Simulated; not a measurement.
Results of a calculation; reference values are marked as such.
How relativity changes the ionisation of neutral hassium ([Rn] 5f14 6d6 7s2) to Hs+ ([Rn] 5f14 6d5 7s2). Spin-unpolarised spherical Kohn-Sham, LDA (Slater exchange, Perdew-Wang correlation), point nucleus unless stated (finite: rms radius 5.9666 fm), a radial shooting solver on a logarithmic mesh with Libxc functionals. A level marked "c x" has the speed of light scaled by that factor and shares open shells by 2j + 1; other Dirac levels either fill j = l - 1/2 first or share by 2j + 1.

[
 {"level": "non-rel.", "E(Hs) (hartree)": "-37547.0448", "E(Hs+) (hartree)": "-37546.5638", "IE (eV)": "13.087", "HOMO": "7s", "<r> HOMO (bohr)": "3.614"},
 {"level": "scalar-rel.", "E(Hs) (hartree)": "-42604.4394", "E(Hs+) (hartree)": "-42604.0818", "IE (eV)": "9.731", "HOMO": "6d", "<r> HOMO (bohr)": "2.088"},
 {"level": "scalar-rel., finite nucleus", "E(Hs) (hartree)": "-42505.0966", "E(Hs+) (hartree)": "-42504.7374", "IE (eV)": "9.773", "HOMO": "6d", "<r> HOMO (bohr)": "2.086"},
 {"level": "Dirac, 2j+1 shares", "E(Hs) (hartree)": "-42943.8551", "E(Hs+) (hartree)": "-42943.4949", "IE (eV)": "9.802", "HOMO": "6d5/2", "<r> HOMO (bohr)": "2.178"},
 {"level": "Dirac, low j first", "E(Hs) (hartree)": "-42943.9675", "E(Hs+) (hartree)": "-42943.6514", "IE (eV)": "8.600", "HOMO": "6d5/2", "<r> HOMO (bohr)": "2.207"},
 {"level": "Dirac, 2j+1 shares, finite nucleus", "E(Hs) (hartree)": "-42840.7007", "E(Hs+) (hartree)": "-42840.3390", "IE (eV)": "9.845", "HOMO": "6d5/2", "<r> HOMO (bohr)": "2.175"},
 {"level": "Dirac, c x 1.25", "E(Hs) (hartree)": "-40448.6567", "E(Hs+) (hartree)": "-40448.2503", "IE (eV)": "11.059", "HOMO": "6d5/2", "<r> HOMO (bohr)": "2.074"},
 {"level": "Dirac, c x 1.5", "E(Hs) (hartree)": "-39416.0968", "E(Hs+) (hartree)": "-39415.6668", "IE (eV)": "11.702", "HOMO": "7s1/2", "<r> HOMO (bohr)": "3.285"},
 {"level": "Dirac, c x 100", "E(Hs) (hartree)": "-37547.4101", "E(Hs+) (hartree)": "-37546.9292", "IE (eV)": "13.086", "HOMO": "7s1/2", "<r> HOMO (bohr)": "3.614"}
]

NIST Atomic Spectra Database: 7.6 eV (semi-empirical). The relativistic part of the total energy of Hs is -5294 hartree (Dirac, 2j+1 shares, finite nucleus), 14 % of the non-relativistic value. Spin polarisation and multiplet splitting of open shells are left out at every level.

Beside tabulated values, note that relativity, absent from the non-relativistic runs, is large for the heavy elements, and spin-unpolarised runs miss the spin-polarisation part of the exchange energy of open shells, and scalar-relativistic runs lack spin-orbit coupling.

Cost: 18 timed runs behind this took 0.18 to 0.32 s of wall time each (median 0.28 s), on one thread (processor not recorded).
